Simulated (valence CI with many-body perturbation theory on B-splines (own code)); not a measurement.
**A CI+MBPT run for Ds⁴⁵⁺**

Computed by configuration interaction combined with many-body perturbation theory (CI+MBPT): five valence electrons over a frozen Dirac-Fock core [Kr] 4d10 4f14, a basis of 9 s, 9 p, 8 d, 6 f, 3 g, 1 h functions for each j, with the one-electron correlation potential Σ1 (screened to all orders), the two-electron term Σ2, the three-electron term Σ3, Breit, model QED; selected single and double excitations, second order for the rest (own B-spline code, finite nucleus).

Command, and the settings that its task file holds:

```sh
python run_cv.py task.json out
```

```
atom Ds  Z=110  mass_number=282  rms_radius_fm=6.0522
core [Kr] 4d10 4f14
valence 5s2 5p3
avg = 1
basis = M
breit = 1
cap = 40000
capref = 1200
cscale = 1
de = 0.0
dress = 0
eps = 2e-08
h = 0.27
hh = 1
l2 = 3
lcore = 6
maxit = 60
n2 = 5
natural = 1
nlev = 45
nno = [5, 5, 5, 4, 2, 1]
nroot = 26
nsp = [4, 4, 3, 2, 1, 0]
pt2 = 1
qed = 1
rpa = 1
s1 = 1
s2 = 1
s3 = 1
screen = 1
tol = 2e-05
```

It took 2.2 min on 1 thread of Arm Neoverse V1 (shared host).

Log. The first blocks belong to the next ion, which gives the ionisation energy. Fields: 2J, parity (1 odd), roots, reference size, generating configurations, candidates as configurations/state functions, variational space P, stored matrix elements, Davidson steps; e2 is the range of second-order energies in hartree. The first line gives the box (bohr), its intervals, the orbitals and the steps of their self-consistent field. Window is the range of levels sought, series limit the energy at which the first omitted orbital would enter, core excitation an estimate of the first excitation out of the core, left out the lowest levels not solved, and shifts from estimates the range by which levels moved from their first estimate, all in cm⁻¹.

```
rmax 4.1 intervals 57 orbitals 63 references ['5s2 5p3', '5s2 5p2 5d', '5s 5p4', '5s2 5p2 5f', '5s 5p3 5d'] scf 4 t 1.7
2J=0 par=0 roots 2 ref 16 generators 5 cand 7452/11763 P 1760/2474 nnz 0 it 5
2J=0 par=0 roots 2 ref 16 generators 8 cand 8020/13641 P 2232/3217 nnz 1.2e+06 it 4
   second order: generators 16 cand 17689/33009 e2 -0.00003 -0.00001
reference levels 680, estimated 32, window 2866218 1/cm; series limit 8020274, core excitation 3582772
2J=3 par=1 roots 3 ref 47 generators 6 cand 13783/113723 P 2027/7999 nnz 7.3e+06 it 5
2J=3 par=1 roots 3 ref 47 generators 15 cand 26243/269995 P 4385/19680 nnz 4e+07 it 5
   second order: generators 23 cand 36589/480429 e2 -0.00012 -0.00006
2J=3 par=0 roots 3 ref 104 generators 5 cand 14362/104724 P 1827/7997 nnz 6.2e+06 it 5
2J=3 par=0 roots 3 ref 104 generators 14 cand 30658/327090 P 5631/32280 nnz 8.7e+07 it 5
   second order: generators 26 cand 36943/464947 e2 -0.00015 -0.00005
2J=5 par=0 roots 3 ref 118 generators 4 cand 13881/125067 P 1715/7997 nnz 6.1e+06 it 4
2J=5 par=0 roots 3 ref 118 generators 17 cand 37065/486680 P 6000/38934 nnz 1.2e+08 it 6
   second order: generators 29 cand 40976/643698 e2 -0.00020 -0.00008
2J=5 par=1 roots 2 ref 44 generators 4 cand 14773/101937 P 1743/7994 nnz 6.5e+06 it 4
2J=5 par=1 roots 2 ref 44 generators 14 cand 35353/478404 P 4282/24027 nnz 5.5e+07 it 5
   second order: generators 24 cand 46991/779471 e2 -0.00016 -0.00012
2J=1 par=1 roots 2 ref 30 generators 6 cand 17409/91459 P 2132/8000 nnz 6.4e+06 it 5
2J=1 par=1 roots 2 ref 30 generators 11 cand 26970/182158 P 5141/20584 nnz 3.5e+07 it 6
   second order: generators 23 cand 37749/287539 e2 -0.00015 -0.00007
2J=1 par=0 roots 2 ref 62 generators 5 cand 14679/69029 P 2169/7998 nnz 6.3e+06 it 4
2J=1 par=0 roots 2 ref 62 generators 12 cand 25961/157456 P 5147/20885 nnz 3.6e+07 it 5
   second order: generators 17 cand 31259/207794 e2 -0.00011 -0.00009
left out: unestimated 4173438, estimated 3213363, shifts from estimates -60 to 6
operators 6.9
```

The Davidson iterations converged.

No measured spectrum was set against this ion. As an estimate, large intervals hold to a few tenths of a per cent, small ones and those within an open d or f shell to about a per cent. The list stops below the first excitations out of the core. The start configuration was taken from a lighter ion of the sequence.

* Valence energy: -399.8666 hartree
* Ionisation energy: 1843.8 eV
* Reference configurations for the orbitals: 5s2 5p3, 5s2 5p2 5d, 5s 5p4, 5s2 5p2 5f, 5s 5p3 5d
* Radial orbitals: 63
* Box radius: 4.097 bohr
* Largest variational space: 38934
* Lowest levels: (5s^2 5p1/2^2 5p3/2) J=3/2 0, (5s^2 5p1/2^2 5d3/2) J=3/2 1315300, (5s^2 5p1/2^2 5d5/2) J=5/2 1687200, (5s^2 5p1/2 5p3/2^2) J=3/2 1866500, (5s^2 5p1/2 5p3/2^2) J=5/2 1900900, (5s^2 5p1/2 5p3/2^2) J=1/2 1948900, (5s 5p1/2^2 5p3/2^2) J=5/2 2739500, (5s 5p1/2^2 5p3/2^2) J=1/2 2842700, (5s 5p1/2^2 5p3/2^2) J=3/2 2849700 cm⁻¹

Levels are named by their leading jj configuration (3d3/2^4 stands for four electrons in 3d with j = 3/2), which in mixed levels can hold well under half, so a name can repeat and another be missing.
